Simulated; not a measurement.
## Cost against result

The pair of Cl⁻ (SMILES [Cl-], atom 1) and C5H12 (SMILES CC(C)(C)C, atoms 2–18), both closed shells, in one local arrangement (a lower one may exist), relaxed at PBE0-D4/def2-TZVPD:

```xyz
18
angstrom
Cl -0.6542 1.9604 -3.1117
C 1.3398 0.0795 -0.5831
C 0.0405 -0.1213 0.1926
C -0.5391 1.2458 0.5467
C 0.3077 -0.9221 1.4634
C -0.9545 -0.8641 -0.6954
H 1.1396 0.6548 -1.4932
H 2.0755 0.6212 0.0228
H 1.7789 -0.8849 -0.8639
H -1.4813 1.1388 1.0967
H -0.7279 1.8139 -0.3702
H 0.1565 1.8124 1.1768
H -0.6155 -1.0758 2.0332
H 1.0208 -0.4028 2.1133
H 0.7246 -1.9076 1.2274
H -1.9057 -1.0162 -0.1720
H -0.5644 -1.8487 -0.9786
H -1.1408 -0.2831 -1.6048
```

Interaction energies are counterpoise-corrected; the time is that of the whole pair.

Program: an electronic-structure code. Basis: as named in each row. Cores are frozen in the correlated methods. B3LYP uses VWN-RPA correlation. Extrapolation: Hartree–Fock as exp(−7.88 √X), correlation as X^−2.97.

Times are rough, for one single point on 2 threads of a shared host (AMD EPYC 7R13), with one NVIDIA H100 (or a share of it) where marked.

The estimate by CCSD(T) at an estimated basis limit (MP2 extrapolated from triple and quadruple zeta, plus CCSD(T) − MP2 in triple zeta) is -8.32 kcal/mol.

```csv
method,basis,time (s),interaction energy (kcal/mol),method less estimate
HF,STO-3G,under 1,-2.30,6.02
PBE-D4,STO-3G,2,-8.03,0.29
SPW92,def2-SVP,2,-13.95,-5.63
PBE0-D4,def2-TZVPPD,3 (H100),-9.02,-0.70
BLYP-D4,def2-TZVPPD,3 (H100),-9.15,-0.83
B3LYP-D4,6-31G,3,-8.98,-0.66
PBE-D4,def2-SVP,3,-11.29,-2.97
revPBE-D4,def2-TZVPPD,3 (H100),-10.08,-1.76
PBE-D4,def2-TZVPPD,4 (H100),-9.55,-1.22
r2SCAN-D4,def2-TZVPPD,4 (H100),-8.59,-0.26
B3LYP-D4,def2-TZVPPD,4 (H100),-8.83,-0.51
HSE06-D4,def2-TZVPPD,4 (H100),-8.98,-0.66
B2PLYP,def2-TZVPPD,4 (H100),-6.54,1.78
CCSD(T),def2-SVP,4 (H100),-6.12,2.21
PBE0-D4,def2-SVP,4,-10.54,-2.22
B97M-V,def2-TZVPPD,4 (H100),-8.73,-0.40
wB97M-V,def2-TZVPPD,6 (H100),-8.32,0.00
wB97X-V,def2-TZVPPD,6 (H100),-8.08,0.24
MP2,def2-QZVPPD,8 (H100),-8.32,0.00
wB97M-V,def2-SVP,13,-9.49,-1.16
CCSD(T),def2-TZVPPD,21 (H100),-7.62,0.70
```

No T1 diagnostic of these runs exceeds 0.009.
